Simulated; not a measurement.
Two members of one family (Series ZrF3X), computed with an electronic-structure code in the gas phase; def2 core potentials for Zr, no spin–orbit coupling. The two geometries come from different levels. A negative affinity means that the extra electron isn't bound at that geometry and level; within about 0.2 eV of zero the sign isn't settled. Binding counts from free atoms in the multiplicity of their measured ground term, without zero-point energy. Names give formal oxidation states. A dash marks a value that wasn't run or was left out as unsound. The structures are stationary points that may keep the symmetry of their start. Remarks come from the PBE and PBE0 runs and from stability tests at other levels; not every state was tested. A HOMO above zero means that the electron is unbound at that level and held by the basis, or that self-interaction error raises the level; the energy of removing that electron tells which. HOMO above LUMO (over both spins in singlets and doublets, within one spin in higher multiplets; at PBE or PBE0), or a gap under 0.15 eV within one spin, warns that the state may not be the lowest or that an electron is smeared out.

First: ZrMeF3 (singlet, charge 0, PBE0-D4/def2-SVP geometry).

```xyz
8

Zr    0.781    0.247    0.660
C    -0.852   -0.269   -0.720
H    -1.349   -1.208   -0.415
H    -0.476   -0.407   -1.750
H    -1.620    0.525   -0.744
F     1.571    1.833   -0.029
F     1.974   -1.232    0.640
F    -0.029    0.512    2.358
```

```
             level  HOMO (eV)  LUMO (eV)  gap (eV)  vertical IE (eV)  vertical EA (eV)  vertical triplet (eV)  binding per atom (eV)
  PBE-D4/def2-TZVP      -7.05      -2.19      4.86             10.53                 –                   5.18                      –
 PBE-D4/def2-TZVPD      -7.05      -2.20      4.85                 –             -0.43                      –                      –
  PBE0-D4/def2-SVP      -8.38      -1.17      7.20                 –                 –                      –                   4.64
 PBE0-D4/def2-TZVP      -8.42      -1.27      7.16             10.68                 –                   5.02                   4.56
PBE0-D4/def2-TZVPD      -8.41      -1.26      7.15                 –             -0.57                      –                   4.57
```

Metal–donor distances: 1 × C 2.20 Å, 3 × F 1.90 Å. Remarks: HOMO above zero (-1 doublet), gap within one spin near zero at PBE or PBE0 (-1 doublet).

Second: Zr(SMe)F3 (singlet, charge 0, PBE-D4/def2-SVP geometry).

```xyz
9

Zr    1.0657   -0.9775   -0.4122
S    -0.3437    0.7518   -1.3680
C    -1.1077    1.0534    0.2906
H    -2.1823    0.7962    0.2489
H    -0.9845    2.1218    0.5484
H    -0.6480    0.4617    1.1139
F     2.0910   -0.2003    1.0063
F     2.1780   -1.6935   -1.7863
F    -0.0686   -2.3137    0.3584
```

Problem. Estimate the same table for the second.

Solution. 
```
             level  HOMO (eV)  LUMO (eV)  gap (eV)  vertical IE (eV)  vertical EA (eV)  vertical triplet (eV)  binding per atom (eV)
  PBE-D4/def2-TZVP      -6.45      -2.67      3.79              9.62                 –                   4.18                      –
 PBE-D4/def2-TZVPD      -6.47      -2.69      3.78                 –              0.07                      –                      –
  PBE0-D4/def2-SVP      -7.63      -1.75      5.89                 –                 –                      –                   4.54
 PBE0-D4/def2-TZVP      -7.67      -1.83      5.85              9.75                 –                   4.22                   4.48
PBE0-D4/def2-TZVPD      -7.67      -1.83      5.84                 –              0.04                      –                   4.48
```

Metal–donor distances: 1 × S 2.43 Å, 3 × F 1.91 Å. Remarks: HOMO above zero (-1 doublet).

Wall time of the runs: PBE0-D4/def2-SVP single point (2 runs, 8 to 9 atoms), 1 to 1.8 s each; PBE-D4/def2-TZVP single point (6 runs, 8 to 9 atoms), 1.4 to 6.5 s each; PBE0-D4/def2-TZVP single point (6 runs, 8 to 9 atoms), 1.7 to 23 s each; PBE0-D4/def2-SVP relaxation (8 atoms), 7 s; PBE-D4/def2-TZVPD single point (4 runs, 8 to 9 atoms), 1.9 to 25 s each; PBE0-D4/def2-TZVPD single point (4 runs, 8 to 9 atoms), 2.5 to 42 s each; PBE-D4/def2-SVP relaxation (9 atoms), 32 s. They ran on 4 threads of Arm Neoverse V1 or Arm Neoverse V2. Launch command of the longest: `dft run in.yaml --threads 4 --pin off --events-out ev --progress --plain --max-ram 3916MiB`. This isn't a like-for-like benchmark. The hosts were shared, so the times are rough. The program was a development build.
